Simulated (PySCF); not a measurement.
# 29Si chemical shifts

[PySCF 2.14: GFN2-xTB structure; PBE0/pcSseg-1 with gauge-including orbitals; one computed conformer; one averaged value for each set of equivalent atoms; non-relativistic; isolated molecule]

Shieldings were converted by a linear fit to measured shifts: 29Si: δ = 279.94 − 0.822σ (rms 8.9 ppm, 72 shifts, 25.8 ppm with the 6 outliers that the fit left out vs TMS, solution or neat liquid). A few per cent of atoms miss by over 2 rms, more outside the fitted compound classes.

(1) Give the 29Si shifts of `CCO[Si](O)(O)/C=C/Cl`, `CC(C)C[Si@@H](C)O[SiH3]`, `C[SiH2]N([SiH2]N)[SiH2]O[SiH3]`, `C/N=C/[C@@H]([SiH3])C(=C=O)C=O`, `C=C(C#N)C[SiH2]C(=O)OC`, `C#C[SiH2]SC(C)C`.

(2) Order these by 29Si shift, lowest first.
A. CC(=O)O[Si@H]1C[C@@H](C#N)C1
B. Cc1cc([SiH3])c2n[nH]nc2c1
C. FC(F)C1[SiH2]C[SiH2]1
D. C[SiH2]c1ccc(C#N)o1

Answers

(1) 
| compound | environment | δ (ppm) |
| --- | --- | --- |
| CCO[Si](O)(O)/C=C/Cl | silicon bonded to C, 3 O | -56.8 |
| [CH3:1][CH:2]([CH3:3])[CH2:4][Si@@H:5]([CH3:6])[O:7][SiH3:8] | Si5: silicon bonded to 2 C, O, H | -12.5 |
| [CH3:1][CH:2]([CH3:3])[CH2:4][Si@@H:5]([CH3:6])[O:7][SiH3:8] | Si8: silicon bonded to O, 3 H | -44.2 |
| [CH3:1][SiH2:2][N:3]([SiH2:4][NH2:5])[SiH2:6][O:7][SiH3:8] | Si4: silicon bonded to 2 N, 2 H | -34.2 |
| [CH3:1][SiH2:2][N:3]([SiH2:4][NH2:5])[SiH2:6][O:7][SiH3:8] | Si6: silicon bonded to N, O, 2 H | -36.0 |
| [CH3:1][SiH2:2][N:3]([SiH2:4][NH2:5])[SiH2:6][O:7][SiH3:8] | Si2: silicon bonded to C, N, 2 H | -40.6 |
| [CH3:1][SiH2:2][N:3]([SiH2:4][NH2:5])[SiH2:6][O:7][SiH3:8] | Si8: silicon bonded to O, 3 H | -42.2 |
| C/N=C/[C@@H]([SiH3])C(=C=O)C=O | silicon bonded to C, 3 H | -66.5 |
| C=C(C#N)C[SiH2]C(=O)OC | silicon bonded to 2 C, 2 H | -51.8 |
| C#C[SiH2]SC(C)C | silicon bonded to C, S, 2 H | -52.7 |

(2) B (-68.3 ppm, silicon bonded to C, 3 H), D (-52.7 ppm, silicon bonded to 2 C, 2 H), C (-37.5 ppm, silicon bonded to 2 C, 2 H, in a 4-membered ring), A (-11.9 ppm, silicon bonded to 2 C, O, H, in a 4-membered ring).

Time and hardware: 10 timed runs behind this (PBE0/pcSseg-1 NMR shielding; inputs of 15 to 24 atoms) took 17 s to 2.6 min of wall time each (median 51 s), on one thread of various Arm Neoverse and Intel Xeon processors (where recorded). Some hosts were shared, so the times are rough.
